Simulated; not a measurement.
The gradient vanishes at this geometry of WH6.

```xyz
7

W     -0.1252    -0.1252     0.0000
H      0.1471     0.4462     1.5953
H      0.4462     0.1471    -1.5953
H      1.4775    -0.2139     0.5425
H     -0.2139     1.4775    -0.5425
H     -1.4850     0.2662     1.0057
H      0.2662    -1.4850    -1.0057
```
Charge 0, spin multiplicity 1.

Question: A frequency calculation with CCSD(T)/def2-TZVP with def2 ECPs, restricted, no frozen orbitals as run follows. What does it show?

Answer: Saddle of order 2, 791i, 228i cm⁻¹. Modes (cm⁻¹): 791i, 228i, 266, 339, 672, 761, 931, 991, 1022, 1916, 1957, 1983, 2002, 2065, 2075. The lowest imaginary mode moves all six hydrogens about equally. Stepping along the imaginary modes and relaxing lowers the energy by 29.7 kcal/mol: the bonds are kept, in a shape that is six-coordinate with largest angles of 120° and 120° (that point against this one: H–W 1.68/1.74 against 1.69/1.72/1.74 Å; sorted bond angles differing by up to 28°), and the point group is then C5v (minimum). Frozen orbitals beyond the core potentials: 0. Spin–orbit coupling is left out, which matters for heavy atoms.
